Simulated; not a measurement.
**Ligand exchange: KF + C3H9BO → KOH + C3H8BF**

Species: KF, singlet; C3H9BO `CCB(C)O`, singlet; KOH `[OH][K]`, singlet; C3H8BF `CCB(C)F`, singlet. The partners trade F for OH: K–F and B–OH bonds give way to K–OH and B–F.

Shapes, held fixed at every level: PBE0-D4/def2-TZVP. Flexible molecules stand in one conformer, not always the lowest. Programs: an electronic-structure code. The zero-point and thermal change to 298 K, harmonic and unscaled (PBE0-D4/def2-TZVP), is -4.2 kJ/mol.

```
               level                    kind  ΔH(298 K) (kJ/mol)  less CCSD(T)/def2-TZVPP core time (sum over the molecules)
    SPW92/def2-TZVPP                     LDA               +65.8                     +8.3                               14 s
r2SCAN-D4/def2-TZVPP                meta-GGA               +60.5                     +3.0                               54 s
 BHLYP-D4/def2-TZVPP           global hybrid               +60.6                     +3.1                               32 s
  wB97M-V/def2-TZVPP  range-separated hybrid               +59.4                     +1.9                              2 min
   B2PLYP/def2-TZVPP           double hybrid               +57.7                     +0.2                               59 s
      MP2/def2-TZVPP     perturbation theory               +57.0                     -0.5                                  –
     CCSD/def2-TZVPP   coupled cluster or CI               +56.8                     -0.7                                  –
  CCSD(T)/def2-TZVPP   coupled cluster or CI               +57.5                      0.0                             32 min
```

The highest level, CCSD(T)/def2-TZVPP, gives ΔH(298 K) = +57.5 kJ/mol; the levels span +56.8 to +65.8. The column of differences is taken from that level and isn't an error. No measured value is set beside it here. Correlated rows may include outer-core shells of K, which these sets cover unevenly. Core time is wall time times threads, on shared x86 and Arm servers, and rough.

Cost: 28 timed runs behind this (inputs of 2 to 14 atoms) took 0.25 s to 4.1 min of wall time each (median 2.9 s), on 2 to 4 threads of Arm Neoverse V2 or Intel Xeon at 2.6 GHz (where recorded). For example: BHLYP-D4/def2-TZVPP single point (4 runs), 0.4 to 3.1 s each; r2SCAN-D4/def2-TZVPP single point (4 runs), 0.85 to 5.5 s each; wB97M-V/def2-TZVPP single point (4 runs), 1.5 to 12 s each; CCSD(T)/def2-TZVPP single point (4 runs), 0.45 s to 4.1 min each; PBE0-D4/def2-TZVP vibrational analysis (4 runs), 3.5 s to 3.1 min each. This isn't a like-for-like benchmark. Some hosts were shared, and the program was a development build.
